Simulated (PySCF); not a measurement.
Work out the structure from these simulated measurements.

Formula: C3H3Br.

| Quantity | Value |
| --- | --- |
| Rotational structure | rotational constants A, B, C: 28.329, 1.996, 1.889 GHz [PBE0-D3(BJ)/def2-SVP] |
| 13C NMR | chemical shifts (computed TMS as zero) by class: 224.1 (1 C), 94.6 (1 C), 88.1 (1 C) ppm [GIAO PBE0/pcSseg-1] |
| Dipole | 1.62 D [PBE0/pcSseg-1] |
| 1H NMR | chemical shifts (computed TMS as zero) by class: 6.02 (1 H), 5.45 (2 H) ppm [GIAO PBE0/pcSseg-1] |
| Couplings | largest of the computed one-bond spin–spin couplings (means over like bonds): 13C–1H +220.1, 13C–1H +182.3 (×2), 13C–13C +131.5, 13C–13C +118.9 Hz [B3LYP/pcJ-1 (pcSseg-1 on Br)] |
| NMR, other nuclei | isotropic shieldings of nuclei other than C and H, by class: 2153 (1 Br) ppm [GIAO PBE0/pcSseg-1] |

Gas-phase values; electronic properties from PySCF, density fitting. Levels stand in brackets. Geometry: PBE0-D3(BJ)/def2-SVP; no solvent, vibrations or thermal averaging. Relativistic effects, spin–orbit coupling among them, are left out although an element past zinc is present. NMR classes are plain means over equivalent atoms (diastereotopic ones count apart unless rotation or inversion swaps them), as if these changed places fast.

Q: Give a SMILES that accounts for the data.

A: Numbering: `[CH2:1]=[C:2]=[CH:3][Br:4]`. Its formula, C3H3Br, gives 2 degrees of unsaturation: 0 rings and 2 π bonds in the structure found. 3 carbons fall into 3 classes; from least to most shielded: central carbon of cumulated double bonds [C2] (224.1 ppm), outer carbon of cumulated double bonds [C3] (94.6 ppm), outer carbon of cumulated double bonds [C1] (88.1 ppm). Hydrogen classes from least to most shielded: 1 H on an outer carbon of cumulated double bonds, C3 (6.02 ppm), 2 H on an outer carbon of cumulated double bonds, C1 (5.45 ppm). The other shieldings belong to: 2153 ppm, vinyl bromine [Br4]. The couplings run between: +220.1 Hz, outer carbon of cumulated double bonds [C3] and its hydrogen; +182.3 Hz, outer carbon of cumulated double bonds [C1] and its hydrogen (with 1 like pair); +131.5 Hz, central carbon of cumulated double bonds [C2] and outer carbon of cumulated double bonds [C3]; +118.9 Hz, outer carbon of cumulated double bonds [C1] and central carbon of cumulated double bonds [C2]. The optimised geometry has point group Cs and is an asymmetric top. Structure: `C=C=CBr`. The assignments are read from this structure; whether some other isomer fits the data as well wasn't checked. NMR values of atoms bound to Br lack the spin–orbit term that these neighbours bring.

Cost: 3 timed runs behind this (inputs of 7 atoms) needed 8 to 15 s of wall time each, on one thread of Intel Xeon at 2.3 GHz. For example: PBE0/pcSseg-1 NMR shielding, 8 s; PBE0-D3(BJ)/def2-SVP geometry optimisation, 13 s. This isn't a like-for-like benchmark. The hosts were shared with other jobs.
